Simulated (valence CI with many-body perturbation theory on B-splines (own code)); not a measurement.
## Forbidden lines of Mc XII

Calculated by relativistic CI+MBPT: four valence electrons over a frozen Dirac-Fock core [Rn] 5f14, radial functions for each j: 9 s, 9 p, 10 d, 8 f, 5 g, 3 h, 1 i, with the one-electron correlation potential Σ1 (screened to all orders), the two-electron term Σ2, the three-electron term Σ3, Breit, model QED; selected single and double excitations, second order for the rest, scaled by the run's own slope (own B-spline code, finite nucleus).

No measured levels were compared; by estimate terms of the open shell hold to 2 to 4 % of their energy, and close levels can change places. Core correlation moves these levels by up to 16000 cm⁻¹, and in measured spectra 5 to 20 % of such shifts remained as error; rates that hang on mixing are uncertain with them. The start configuration was taken from a lighter ion of the sequence.

Lines 51 to 100 of 120 in falling wavelength, among levels below 339430 cm⁻¹, chosen from the decays that carry over 1 % of a level's rate. Wavelengths and rates use the calculated energies, so an error of 2000 cm⁻¹ moves a line at 1835 Å by 3.7 % and its rate by three times that or more. Electric multipoles are in the length gauge, E1 and E2 with the static RPA response of the core. S is in atomic units (e²a₀⁴ for E2 and M2, e²a₀⁶ for E3), for M1 in squared Bohr magnetons. Weak lines are less certain than strong ones. Lines between different terms over intervals too small for the method are left out, as are lines whose strength nearly cancels.

Levels are named by their leading jj configuration (3d3/2^4 stands for four electrons in 3d with j = 3/2), which in mixed levels can hold well under half, so a name can repeat and another be missing. Letters in brackets count levels of one name in rising energy.

```csv
λ vac (Å),Upper,Lower,Type,A (s⁻¹),S (a.u.)
1835,(6d3/2 6d5/2^3) J=3 [a],(6d3/2^2 6d5/2^2) J=3 [a],M1,2.29e+03,3.67e+00
1830,(6d3/2^2 6d5/2^2) J=4 [b],(6d3/2^3 6d5/2) J=3,M1,4.93e+02,1.01e+00
1819,(6d3/2 6d5/2^3) J=2 [a],(6d3/2^2 6d5/2^2) J=3 [b],M1,1.46e+03,1.62e+00
1818,(6d3/2 6d5/2^3) J=4 [b],(6d3/2^2 6d5/2^2) J=4 [c],M1,1.02e+03,2.03e+00
1813,(6d3/2^2 6d5/2^2) J=2 [a],(6d3/2^3 6d5/2) J=1,M1,3.43e+03,3.79e+00
1805,(6d3/2 6d5/2^3) J=4 [a],(6d3/2^2 6d5/2^2) J=4 [a],M1,3.86e+03,7.56e+00
1788,(6d3/2 6d5/2^3) J=5,(6d3/2^2 6d5/2^2) J=5,M1,8.55e+02,1.99e+00
1762,(6d3/2 6d5/2^3) J=3 [b],(6d3/2^2 6d5/2^2) J=4 [b],M1,4.92e+02,6.99e-01
1755,(6d3/2 6d5/2^3) J=1 [b],(6d3/2^2 6d5/2^2) J=2 [c],M1,1.28e+03,7.72e-01
1747,(6d3/2 6d5/2^3) J=3 [b],(6d3/2^2 6d5/2^2) J=2 [b],M1,6.81e+02,9.41e-01
1735,(6d3/2^2 6d5/2^2) J=3 [b],(6d3/2^3 6d5/2) J=2,M1,6.02e+01,8.15e-02
1732,(6d3/2 6d5/2^3) J=6,(6d3/2^2 6d5/2^2) J=5,M1,1.49e+03,3.74e+00
1731,(6d3/2^2 6d5/2^2) J=3 [b],(6d3/2^3 6d5/2) J=4,M1,1.31e+03,1.76e+00
1726,(6d3/2 6d5/2^3) J=3 [c],(6d3/2^2 6d5/2^2) J=2 [c],M1,9.92e+02,1.32e+00
1721,(6d3/2 6d5/2^3) J=3 [b],(6d3/2^2 6d5/2^2) J=3 [b],M1,1.43e+03,1.89e+00
1712,(6d3/2^3 6d5/2) J=2,(6d3/2^4) J=0,E2,1.16e+01,7.62e-01
1710,(6d3/2 6d5/2^3) J=3 [a],(6d3/2^2 6d5/2^2) J=2 [a],M1,3.60e+03,4.67e+00
1710,(6d3/2^2 6d5/2^2) J=2 [b],(6d3/2^3 6d5/2) J=2,M1,5.03e+02,4.66e-01
1710,(6d3/2^2 6d5/2^2) J=2 [b],(6d3/2^3 6d5/2) J=2,E2,7.67e+00,5.00e-01
1695,(6d3/2^2 6d5/2^2) J=4 [b],(6d3/2^3 6d5/2) J=2,E2,5.52e+00,6.21e-01
1692,(6d3/2^2 6d5/2^2) J=4 [b],(6d3/2^3 6d5/2) J=4,M1,1.90e+01,3.07e-02
1655,(6d3/2 6d5/2^3) J=2 [a],(6d3/2^2 6d5/2^2) J=1,M1,6.95e+02,5.84e-01
1593,(6d3/2 6d5/2^3) J=5,(6d3/2^2 6d5/2^2) J=4 [a],M1,4.98e+02,8.21e-01
1591,(6d3/2 6d5/2^3) J=2 [b],(6d3/2^2 6d5/2^2) J=2 [c],M1,1.45e+03,1.08e+00
1575,(6d3/2 6d5/2^3) J=1 [a],(6d3/2^2 6d5/2^2) J=2 [a],M1,3.07e+03,1.33e+00
1556,(6d3/2 6d5/2^3) J=1 [a],(6d3/2^2 6d5/2^2) J=0 [a],M1,2.90e+03,1.22e+00
1474,(6d3/2^2 6d5/2^2) J=2 [c],(6d3/2^3 6d5/2) J=3,M1,2.66e+03,1.58e+00
1466,(6d3/2 6d5/2^3) J=2 [a],(6d3/2^2 6d5/2^2) J=3 [a],M1,1.41e+03,8.23e-01
1415,(6d3/2 6d5/2^3) J=1 [b],(6d3/2^2 6d5/2^2) J=2 [b],M1,1.16e+02,3.66e-02
1406,(6d3/2 6d5/2^3) J=3 [c],(6d3/2^2 6d5/2^2) J=4 [b],M1,1.12e+02,8.12e-02
1402,(6d3/2 6d5/2^3) J=3 [b],(6d3/2^2 6d5/2^2) J=3 [a],M1,3.83e+02,2.74e-01
1386,(6d3/2^2 6d5/2^2) J=2 [c],(6d3/2^3 6d5/2) J=2,M1,9.28e+02,4.58e-01
1385,(6d3/2 6d5/2^3) J=2 [a],(6d3/2^2 6d5/2^2) J=2 [a],M1,6.10e+01,3.01e-02
1379,(6d3/2 6d5/2^3) J=3 [b],(6d3/2^2 6d5/2^2) J=4 [a],M1,5.12e+02,3.49e-01
1374,(6d3/2^2 6d5/2^2) J=4 [c],(6d3/2^3 6d5/2) J=3,M1,9.47e+02,8.20e-01
1366,(6d3/2^2 6d5/2^2) J=2 [b],(6d3/2^3 6d5/2) J=1,M1,1.72e+02,8.14e-02
1342,(6d3/2 6d5/2^3) J=4 [b],(6d3/2^2 6d5/2^2) J=3 [b],M1,1.09e+03,8.80e-01
1341,(6d3/2 6d5/2^3) J=0,(6d3/2^2 6d5/2^2) J=1,M1,2.50e+03,2.24e-01
1328,(6d3/2 6d5/2^3) J=3 [b],(6d3/2^2 6d5/2^2) J=2 [a],M1,1.02e+02,6.20e-02
1315,(6d3/2 6d5/2^3) J=2 [b],(6d3/2^2 6d5/2^2) J=4 [b],E2,7.55e+01,1.33e+00
1307,(6d3/2 6d5/2^3) J=2 [b],(6d3/2^2 6d5/2^2) J=2 [b],M1,8.31e+01,3.44e-02
1300,(6d3/2 6d5/2^3) J=1 [b],(6d3/2^2 6d5/2^2) J=1,M1,6.28e+02,1.53e-01
1294,(6d3/2^2 6d5/2^2) J=4 [c],(6d3/2^3 6d5/2) J=4,E2,2.04e+01,5.94e-01
1293,(6d3/2 6d5/2^3) J=2 [b],(6d3/2^2 6d5/2^2) J=3 [b],M1,3.41e+02,1.37e-01
1219,(6d3/2 6d5/2^3) J=4 [b],(6d3/2^2 6d5/2^2) J=5,M1,1.43e+03,8.64e-01
1208,(6d3/2 6d5/2^3) J=2 [b],(6d3/2^2 6d5/2^2) J=1,M1,7.40e+02,2.42e-01
1187,(6d3/2^2 6d5/2^2) J=2 [d],(6d3/2^3 6d5/2) J=3,E2,4.41e+01,4.64e-01
1187,(6d3/2^2 6d5/2^2) J=2 [d],(6d3/2^3 6d5/2) J=3,M1,3.23e+01,1.00e-02
1167,(6d3/2 6d5/2^3) J=3 [c],(6d3/2^2 6d5/2^2) J=3 [a],M1,3.33e+02,1.37e-01
1140,(6d3/2 6d5/2^3) J=4 [b],(6d3/2^2 6d5/2^2) J=3 [a],M1,1.01e+02,4.99e-02
```

The calculation behind this took 5.6 min of wall time on one thread of Intel Xeon at 2.3 GHz. The host was shared with other jobs.
